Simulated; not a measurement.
```yaml
crystal:
  periodic: [false, false, false]
  atoms:
    - {symbol: B, position_ang: [1.589065, 1.109341, -0.655910]}
    - {symbol: Si, position_ang: [0.000558, 0.550704, 0.397011]}
    - {symbol: C, position_ang: [0.278822, -0.734726, 1.742818]}
    - {symbol: Si, position_ang: [-1.324475, -0.383909, -1.317761]}
    - {symbol: H, position_ang: [1.582748, 2.130895, -1.278353]}
    - {symbol: H, position_ang: [2.535604, 0.387891, -0.787957]}
    - {symbol: H, position_ang: [-0.788631, 1.700827, 0.928747]}
    - {symbol: H, position_ang: [-0.669265, -1.085279, 2.155532]}
    - {symbol: H, position_ang: [0.870000, -0.315360, 2.560107]}
    - {symbol: H, position_ang: [0.818563, -1.595741, 1.342548]}
    - {symbol: H, position_ang: [-1.655109, 0.624363, -2.360234]}
    - {symbol: H, position_ang: [-0.621272, -1.521761, -1.972233]}
    - {symbol: H, position_ang: [-2.596210, -0.902046, -0.739516]}
basis:
  gaussian: {orbitals: def2-SVPD, nuclear_model: gaussian}
hamiltonian: {xc: {name: LC-wPBE}}
output: {forces: true}
```

```sh
$ dft run in.yaml --threads 4 --pin off --events-out ev --progress --plain --max-ram 10444MiB
```

It prints (some lines left out):

```
Functional definition: LC-wPBE
1360 factors; their error is unknown
788 factors; integrals over basis functions are off by at most 7.7e-6 eV
mean field evaluation 1: about -17599.9615 eV, gradient 2.7e1 eV
mean field evaluation 2: about -17601.2471 eV, gradient 1.7e1 eV
mean field evaluation 4: about -17602.0189 eV, gradient 4.7e-1 eV
mean field evaluation 8: about -17601.9851 eV, gradient 1.5e-1 eV
mean field evaluation 16: about -17601.9852 eV, gradient 7.4e-5 eV
mean field -17601.98519564 eV, -646.8610248855 hartree, gradient 7.4e-5 eV, S^2 0.000000; 0 other end points of the search recorded, 0 dependent functions left out
reference -17601.98519565 eV, -646.8610248859 hartree; 24, 24 occupied and 136, 136 virtual orbitals, 1360 factors
Total energy: -17601.98519565 eV, -646.8610248859 hartree
Atom 0 at     1.589065     1.109341    -0.655910 Å, force    -0.057980    -0.026615     0.109042 eV/Å
Atom 1 at     0.000558     0.550704     0.397011 Å, force    -0.158233    -0.091737    -0.106918 eV/Å
Atom 2 at     0.278822    -0.734726     1.742818 Å, force    -0.004773     0.180974    -0.157264 eV/Å
Atom 3 at    -1.324475    -0.383909    -1.317761 Å, force     0.021982     0.023398     0.120517 eV/Å
Atom 4 at     1.582748     2.130895    -1.278353 Å, force     0.004552     0.188398    -0.108324 eV/Å
Atom 5 at     2.535604     0.387891    -0.787957 Å, force     0.165998    -0.115909    -0.022366 eV/Å
Atom 6 at    -0.788631     1.700827     0.928747 Å, force     0.000783     0.047917     0.031415 eV/Å
Atom 7 at    -0.669265    -1.085279     2.155532 Å, force    -0.173919    -0.070710     0.083265 eV/Å
Atom 8 at     0.870000    -0.315360     2.560107 Å, force     0.109188     0.053799     0.167125 eV/Å
Atom 9 at     0.818563    -1.595741     1.342548 Å, force     0.102924    -0.174706    -0.057341 eV/Å
Atom 10 at    -1.655109     0.624363    -2.360234 Å, force    -0.005005     0.036693    -0.035804 eV/Å
Atom 11 at    -0.621272    -1.521761    -1.972233 Å, force     0.028084    -0.037562    -0.026988 eV/Å
Atom 12 at    -2.596210    -0.902046    -0.739516 Å, force    -0.033602    -0.013940     0.003643 eV/Å
Dipole moment:     0.083905    -0.056710     0.173389 e Å
```

Hardware: 4 threads of an Arm Neoverse V1 on a shared host. Wall time 2.5 s, peak host memory 0.32 GiB.
